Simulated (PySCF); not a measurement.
Al2(mu-F)2(F)4 (Al₂F₆), SMILES [F][Al]([F])[F].[F][Al]([F])[F] (of the two monomers; the molecule is their bridged dimer), neutral, multiplicity 1.

Coordinates come from a r2SCAN-D4/def2-SVP optimisation. The isomer is the one that the SMILES or the coordinates give; other isomers of the formula were not compared.

All values below come from HF/def2-TZVP (PySCF).

Isolated molecule, no solvent.

```json
{
 "total_energy": "-1081.30850 hartree",
 "point_group": "D2h",
 "highest_occupied_level": "-17.48 eV",
 "lowest_empty_level": "1.81 eV",
 "orbital_gap": "19.29 eV",
 "dipole_moment": "0.00 D",
 "quadrupole, principal values (traceless, Buckingham form, about the centre of nuclear charge)": "-9.57, -4.83, 14.40 D·Å",
 "mean_static_polarisability": "29.4 bohr³ (4.35 Å³)",
 "polarisability_principal_values": "26.4, 30.0, 31.8 bohr³"
}
```
